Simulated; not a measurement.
A set of 12 reactions (group exchange), with CCSD(T)/CBS values in kJ/mol:

```csv
reaction,ΔE
`F[SiH2][AlH][GeH3]` + `CSS` → `S[S][GeH3]` + `[CH3][AlH][SiH2]F`,-54.0
`NB(N)S` + `C=C=CCl` → `NB(N)Cl` + `C=C=CS`,-58.1
`CC[Se][SiH2]C` + `C=N` → `CC[Se]C=N` + `C[SiH3]`,77.6
`C=C[O][SnH3]` + `F[SiH2]O[SiH3]` → `C=C[SiH](F)O[SiH3]` + `[OH][SnH3]`,-60.3
`[F][Al]([SiH3])[SH]` + `CCC(O)=S` → `C[CH2][Al]([F])[SiH3]` + `OC(=S)S`,119.5
`COBF` + `N=CN=CN` → `N/C=N/BF` + `COC=N`,47.2
`[F][GeH2][SiH2]Cl` + CH₄ → `C[SiH2][GeH2][F]` + HCl,91.8
`C[O][AlH][SeH]` + `BN` → `NB[SeH]` + `C[O][AlH2]`,66.7
`C1[O][GeH2][S]1` + `N=CC(F)F` → `[F][GeH]1[O]C[S]1` + `N=CCF`,-130.1
`B/C=C/B` + `[SiH3][SiH3]` → `B[SiH2][SiH3]` + `BC=C`,26.0
`B[S][Al]([F])[F]` + `C=C(C)F` → `B/C=C(/C)F` + `[F][Al]([F])[SH]`,62.5
`B[SiH2]C#N` + `C=C=C=C` → `BC=C=C=C` + `N#C[SiH3]`,-55.3
```

Computed with an electronic-structure code on PBE0-D4/def2-TZVP structures; ΔE is electronic, products minus reactants. CBS: MP2 limit from def2 TZ/QZ plus the TZ coupled-cluster correction, frozen cores. This one scheme is used for every species. Double bonds are as drawn, so ΔE can hold a change between cis and trans. Functionals use def2-TZVPP. B3LYP here is the variant with VWN-RPA as its local correlation; programs differ in this. def2 core potentials past Kr. For Ge, Se, Sn outer-core shells are correlated without core-valence functions, which leaves a few kJ/mol of doubt a bond. Scalar relativity is left out up to krypton. One conformer a species, not always the lowest. Close contacts that the SMILES don't draw, and that count in the energies: H···Al 1.92 Å in `B[S][Al]([F])[F]`.

Q: Give the mean, mean absolute and largest difference (level minus CCSD(T)/CBS, kJ/mol) for: PBE-D4, r2SCAN-D4, B3LYP-D4, ωB97M-V, B2PLYP, PBE, B3LYP, HF/def2-TZVPP, SCS-MP2/def2-TZVPP, CCSD/def2-TZVPP, HF/def2-QZVPP, MP2/def2-QZVPP, SCS-MP2/def2-QZVPP, HF/CBS(def2). (An estimate is asked.)

A: The calculation gave: 
```json
{"level": "PBE-D4", "mean": "-2.3", "mean absolute": "6.8", "largest": "-18.4"}
{"level": "r2SCAN-D4", "mean": "-2.2", "mean absolute": "4.4", "largest": "-14.7"}
{"level": "B3LYP-D4", "mean": "-2.4", "mean absolute": "4.9", "largest": "-14.7"}
{"level": "ωB97M-V", "mean": "-1.6", "mean absolute": "3.4", "largest": "-6.4"}
{"level": "B2PLYP", "mean": "-2.4", "mean absolute": "4.6", "largest": "-10.9"}
{"level": "PBE", "mean": "-2.3", "mean absolute": "7.1", "largest": "-19.8"}
{"level": "B3LYP", "mean": "-2.3", "mean absolute": "5.8", "largest": "-16.1"}
{"level": "HF/def2-TZVPP", "mean": "0.8", "mean absolute": "8.9", "largest": "-31.9"}
{"level": "SCS-MP2/def2-TZVPP", "mean": "-1.8", "mean absolute": "3.8", "largest": "-7.9"}
{"level": "CCSD/def2-TZVPP", "mean": "-0.3", "mean absolute": "2.1", "largest": "-6.8"}
{"level": "HF/def2-QZVPP", "mean": "0.7", "mean absolute": "8.9", "largest": "-31.8"}
{"level": "MP2/def2-QZVPP", "mean": "-2.3", "mean absolute": "3.7", "largest": "-10.2"}
{"level": "SCS-MP2/def2-QZVPP", "mean": "-1.5", "mean absolute": "3.6", "largest": "-7.7"}
{"level": "HF/CBS(def2)", "mean": "0.7", "mean absolute": "8.9", "largest": "-31.8"}
```

The largest T1 diagnostic in the set is 0.017, for `OC(=S)S` (customary mark 0.02).

CCSD(T)/CBS is a level of theory with its own doubt, and the functionals carry their triple-zeta basis error, so these figures describe this set and don't rank the functionals.

Wall-clock times of runs on species here (2 to 15 atoms): PBE-D4/def2-TZVPP single point (48 runs), 0.25 to 10 s each on 2 to 4 threads, plus one NVIDIA H100 GPU for 2 of the runs; B3LYP-D4/def2-TZVPP single point (48 runs), 0.25 to 17 s each on 2 to 4 threads, plus one NVIDIA H100 GPU for 2 of the runs; B97M-V/def2-TZVPP single point (39 runs), 0.7 to 19 s each on 2 to 4 threads, plus one NVIDIA H100 GPU for one of the runs; MP2/def2-QZVPP single point (41 runs), 4.7 to 55 s each on 2 to 4 threads, plus one NVIDIA H100 GPU for 2 of the runs; CCSD(T)/def2-QZVPP single point (6 runs), 0.95 s to 1.9 min each on 2 to 4 threads; PBE0-D4/def2-TZVP vibrational analysis (39 runs), 1.5 s to 3.4 min each on 2 to 4 threads, plus one NVIDIA H100 GPU for one of the runs. They ran on various AMD EPYC, Arm Neoverse and Intel Xeon processors (where recorded). Some hosts and some GPUs were shared, so the times are rough. The program was a development build.
